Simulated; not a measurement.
A set of 12 reactions (redistribution), with CCSD(T)/CBS values in kJ/mol:

```json
{"reaction": "`C[O][In]([CH3])[O]C` + `[SiH3][SiH2]Cl` → `C[O][InH][CH3]` + `CO[SiH2][SiH2]Cl`", "ΔE": "-48.8"}
{"reaction": "`OB(F)[SiH3]` + `C[CH2][Al]([OH])[Cl]` → `OB([SiH3])Cl` + `C[CH2][Al]([OH])[F]`", "ΔE": "26.6"}
{"reaction": "`[F][GeH2][SH]` + `[F][AlH][CH2][SiH3]` → `[SiH3][CH2][GeH2][SH]` + `[F][AlH][F]`", "ΔE": "-113.1"}
{"reaction": "`[BH2][GaH][F]` + `C[Se][AlH][OH]` → `C[Se][GaH][F]` + `[BH2][AlH][OH]`", "ΔE": "29.6"}
{"reaction": "`OB1O[SiH2]1` + `B[CH2][GeH3]` → `[GeH3][B]1O[SiH2]1` + `BCO`", "ΔE": "224.4"}
{"reaction": "`OB1O[SiH2]1` + `[NH2][Mg][N]([SiH3])[SiH3]` → `NB1O[SiH2]1` + `[OH][Mg][N]([SiH3])[SiH3]`", "ΔE": "-48.0"}
{"reaction": "`NB([SiH3])C[SiH3]` + `C[Si@H]1O[C@@H]1N` → `N[C@H]1O[Si@@H]1[SiH3]` + `CB(N)C[SiH3]`", "ΔE": "-10.4"}
{"reaction": "`C[NH][SnH]([Cl])[O]C` + `CN(C)[Si]F` → `C[NH][SnH]([F])[O]C` + `CN(C)[Si]Cl`", "ΔE": "71.0"}
{"reaction": "`[F][Ge]([F])([Cl])[Cl]` + `SC1=N[SiH2]1` → `[F][Ge]([SH])([Cl])[Cl]` + `FC1=N[SiH2]1`", "ΔE": "51.4"}
{"reaction": "`O[SiH2]C[Si](O)(Cl)Cl` + `N[Si](O)(F)F` → `N[Si](O)(Cl)Cl` + `O[SiH2]C[Si](O)(F)F`", "ΔE": "6.8"}
{"reaction": "`[SiH3][SnH3]` + `[OH][Sb]([F])[F]` → `[OH][SnH3]` + `[F][Sb]([F])[SiH3]`", "ΔE": "67.9"}
{"reaction": "`CB(N)[SiH3]` + `C[SiH2][SiH](O)O` → `CB(O)[SiH3]` + `C[SiH2][SiH](N)O`", "ΔE": "40.9"}
```

Program: an electronic-structure code. Geometries: PBE0-D4/def2-TZVP. ΔE: electronic, gas phase. CCSD(T)/CBS adds triple-zeta CCSD(T) − MP2 to the extrapolated MP2 energy (def2 sets, frozen cores). This one scheme is used for every species. DFT in def2-TZVPP. B3LYP here is the variant with VWN-RPA as its local correlation; programs differ in this. Elements past krypton have def2 core potentials. For Ga, Ge, In, Mg, Sb, Se, Sn outer-core shells are correlated without core-valence functions, which leaves a few kJ/mol of doubt a bond. Scalar relativity is left out up to krypton. Each species was taken in one conformer, which may not be the lowest. Close contacts that the SMILES don't draw, and that count in the energies: O···B 1.68 Å in `BCO`.

(1) Give the mean, mean absolute and largest difference (level minus CCSD(T)/CBS, kJ/mol) for: r2SCAN-D4, PBE0-D4, B3LYP-D4, ωB97X-V, ωB97M-V, B2PLYP, r2SCAN, PBE0, B3LYP, SCS-MP2/def2-TZVPP, HF/def2-QZVPP, SCS-MP2/def2-QZVPP, HF/CBS(def2), CCSD/CBS(def2). (An estimate is asked.)

The largest T1 diagnostic in the set is 0.016, for `SC1=N[SiH2]1` (customary mark 0.02).

CCSD(T)/CBS is a level of theory with its own doubt, and the functionals carry their triple-zeta basis error, so these figures describe this set and don't rank the functionals.

Results:

(1) Computed: 
```
             level  mean  mean absolute  largest
         r2SCAN-D4   0.2            3.1     14.3
           PBE0-D4  -1.2            4.4     12.7
          B3LYP-D4  -0.7            3.1     10.4
           ωB97X-V  -0.6            3.8     14.0
           ωB97M-V   0.0            3.9     11.6
            B2PLYP   0.6            2.3     11.0
            r2SCAN   0.3            3.3     15.7
              PBE0  -1.0            4.9     17.3
             B3LYP  -0.2            3.8     18.6
SCS-MP2/def2-TZVPP   1.2            2.3      6.5
     HF/def2-QZVPP   3.7            9.5     34.3
SCS-MP2/def2-QZVPP   1.3            2.3      7.4
      HF/CBS(def2)   3.7            9.5     34.6
    CCSD/CBS(def2)   0.3            1.5      5.5
```

Wall-clock times of runs on species here (4 to 15 atoms): PBE0-D4/def2-TZVPP single point (47 runs), 0.8 to 23 s each on 2 to 4 threads, plus one NVIDIA H100 GPU for 6 of the runs; r2SCAN-D4/def2-TZVPP single point (47 runs), 1.5 to 16 s each on 2 to 4 threads, plus one NVIDIA H100 GPU for 6 of the runs; B97M-V/def2-TZVPP single point (36 runs), 2.5 to 23 s each on 2 to 4 threads, plus one NVIDIA H100 GPU for one of the runs; MP2/def2-QZVPP single point (44 runs), 2.5 to 39 s each on 2 to 4 threads, plus one NVIDIA H100 GPU for 7 of the runs; PBE0-D4/def2-TZVP relaxation (47 runs), 5.5 s to 2 min each on 2 to 4 threads, plus one NVIDIA H100 GPU for 8 of the runs; PBE0-D4/def2-TZVP vibrational analysis (36 runs), 21 s to 5.5 min each on 2 to 4 threads, plus one NVIDIA H100 GPU for 2 of the runs. They ran on various AMD EPYC, Arm Neoverse and Intel Xeon processors (where recorded). Some hosts and some GPUs were shared with other jobs. The program was a development build.
